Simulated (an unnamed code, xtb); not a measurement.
Two structures of CH6FSiSn+

We compare I, a singlet given by its coordinates, with II, a singlet given by its coordinates. Both are isolated ions in the gas phase, relaxed with BLYP-D3(BJ)/def2-SVP.

I (Å):

```xyz
10

C     1.5318    1.6237   -0.1074
F     0.4522   -0.8874   -1.5664
Si   -1.1217   -1.2941   -0.9549
Sn    2.3908    0.3604   -1.6860
H     2.2226    2.4449    0.1727
H     0.5737    2.0654   -0.4587
H    -0.8932   -1.5025    0.5003
H    -1.4916   -2.5201   -1.7070
H     1.3214    1.0084    0.7945
H    -1.9454   -0.0963   -1.2708
```

Close contacts (Å): C1–Sn4 2.20, F2–Si3 1.74, F2–Sn4 2.31, C1–H5 1.11, C1–H6 1.11, C1–H9 1.11, Si3–H7 1.49, Si3–H8 1.49, Si3–H10 1.49.

II (Å):

| atom | x (Å) | y (Å) | z (Å) |
| --- | --- | --- | --- |
| C | -0.6892 | 0.3329 | -0.0367 |
| F | 1.8776 | 0.9572 | -0.4648 |
| Si | 0.8501 | -0.4156 | -0.8587 |
| Sn | 0.2769 | 2.1887 | 0.6218 |
| H | 0.9676 | 2.2887 | 2.1926 |
| H | 0.2229 | 3.5878 | -0.3752 |
| H | -1.5217 | 0.5595 | -0.7308 |
| H | -1.0700 | -0.2321 | 0.8362 |
| H | 0.8222 | -0.4741 | -2.3408 |
| H | 1.4540 | -1.5737 | -0.1554 |

Close contacts (Å): C1–Si3 1.90, C1–Sn4 2.19, F2–Si3 1.76, F2–Sn4 2.29, Si3–Sn4 3.05, C1–H7 1.11, C1–H8 1.11, Si3–H9 1.48, Si3–H10 1.48, Sn4–H5 1.72, Sn4–H6 1.72.

Question: Estimate E(II) − E(I) at the level CCSD(T)/def2-SVP + ΔMP2/def2-TZVPP.

Answer: Calculated at CCSD(T)/def2-SVP + ΔMP2/def2-TZVPP: E(II) − E(I) = +17.7 kcal/mol, so structure I lies lower.

How the difference moves with the method:

| level | geometry | E(II) − E(I) (kcal/mol) | departure from the last row (kcal/mol) | job, with rough time for the two |
| --- | --- | --- | --- | --- |
| BLYP-D3(BJ)/def2-SVP | BLYP-D3(BJ)/def2-SVP | +21.5 | +3.8 | optimisation, 30 s |
| HF/def2-SVP | BLYP-D3(BJ)/def2-SVP | +21.1 | +3.4 | part of the CCSD(T) run |
| MP2/def2-SVP | BLYP-D3(BJ)/def2-SVP | +13.5 | −4.1 | part of the CCSD(T) run |
| CCSD(T)/def2-SVP | BLYP-D3(BJ)/def2-SVP | +16.2 | −1.4 | single point |
| CCSD(T)/def2-SVP + ΔMP2/def2-TZVPP | BLYP-D3(BJ)/def2-SVP | +17.7 |  | single point, 19 s |

None of the levels shown reverses the order. The largest departure from CCSD(T)/def2-SVP + ΔMP2/def2-TZVPP is that of MP2/def2-SVP, 4.1 kcal/mol. Levels run at GFN2-xTB geometries aren't shown. The last row adds to CCSD(T) the change of the MP2 difference between the two basis sets, here +1.4 kcal/mol.

With harmonic frequencies from BLYP-D3(BJ)/def2-SVP (ideal gas, rigid rotor, one conformer each, 298.15 K, 1 atm): on the last row, ΔE + ΔZPE = +16.3 kcal/mol. A mode under 50 cm⁻¹ makes harmonic enthalpies and free energies unreliable, so none is given.

The correlated steps freeze 11 core orbitals; the filled d shell of Sn is correlated, in a basis made for valence electrons. Atoms past krypton carry core potentials in the def2 sets and no spin–orbit term is included. Run with the unnamed code; the last row on 2 threads of Intel(R) Xeon(R) 6975P-C (Granite Rapids) on a shared host.
